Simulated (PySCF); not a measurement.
**Induced dipoles and field energies**

1,5-dichloropentane, C5H10Cl2.
Cartesian coordinates in Å at the PBE0-D3(BJ)/def2-SVP level; atoms count from 1:
```xyz
17
C5H10Cl2 angstrom
Cl     2.613    2.038   -0.685
C      2.195    0.990    0.710
C      1.014    0.091    0.413
C     -0.288    0.835    0.169
C     -1.453   -0.090   -0.145
C     -2.768    0.624   -0.372
Cl    -3.344    1.462    1.106
H      3.096    0.408    0.941
H      1.987    1.662    1.555
H      1.260   -0.544   -0.455
H      0.899   -0.592    1.274
H     -0.541    1.442    1.054
H     -0.146    1.547   -0.662
H     -1.233   -0.670   -1.060
H     -1.583   -0.829    0.664
H     -2.680    1.393   -1.153
H     -3.562   -0.077   -0.660
```

Level: wB97X-D/def2-SVPD (PySCF); nuclei fixed, core orbitals frozen in the response. Permanent dipole (0.196, -2.310, -0.103) D (1 au = 2.5417 D). Static polarisability (au):

```
x   100.26   1.65  -5.16
y     1.65  83.52  -0.48
z    -5.16  -0.48  84.37
```

Only the terms in μ and α are kept: μ(F) = μ + αF and ΔE = −μ·F − ½ F·αF.

(1) A field of 0.01 au (0.514 V/Å) is applied along each axis in both senses. Find the induced dipole, the size of the total dipole and the two energy terms.

(2) For the field (0.0060, 0.0040, -0.0050) au, what is the induced dipole, and what angle does it make with the field?

(3) Which field along μ doubles the dipole in that direction (linear response)?

(4) What field makes μF equal to kT at 200 K?

(5) Induction energy −ᾱe²/2R⁴ of a unit charge at 9 Å, the molecule taken as a point?

Results:

(1) 
| field along | induced x (D) | induced y (D) | induced z (D) | total size (D) | −μ·F (kJ/mol) | −½F·αF (kJ/mol) |
| --- | --- | --- | --- | --- | --- | --- |
| +x | 2.548 | 0.042 | -0.131 | 3.568 | -2.025 | -13.162 |
| −x | -2.548 | -0.042 | 0.131 | 3.327 | +2.025 | -13.162 |
| +y | 0.042 | 2.123 | -0.012 | 0.324 | +23.861 | -10.964 |
| −y | -0.042 | -2.123 | 0.012 | 4.436 | -23.861 | -10.964 |
| +z | -0.131 | -0.012 | 2.144 | 3.093 | +1.064 | -11.076 |
| −z | 0.131 | 0.012 | -2.144 | 3.231 | -1.064 | -11.076 |

(2) αF = (1.611, 0.880, -1.156) D, at 4.9° to the field. The polarisability along this direction, F·αF/F², is 96.92 au, against a mean of 89.38 au.

(3) The polarisability along the dipole is 83.36 au, so F = 0.9130 au / 83.36 au = 0.0110 au = 0.56 V/Å; higher-order terms are ignored.

(4) kT = 0.6334 × 10⁻³ Eh, so F = 0.000694 au = 3.57 MV/cm.

(5) R = 17.01 bohr, so the energy is −89.4/(2 × 17.01⁴) Eh = -1.4 kJ/mol. The charge–dipole term at its most favourable orientation, −μe/R², is -8.29 kJ/mol.

One conformer (not necessarily the lowest) at the PBE0-D3(BJ)/def2-SVP geometry, without solvent, vibrations or thermal averaging.

wB97X-D is run here without its empirical dispersion term; that term would change no orbital, density or response property at a fixed geometry.

Run time: the TDDFT wB97X-D/def2-SVPD run behind this (17 atoms in its input) took 2.6 min of wall time on one thread (processor not recorded).
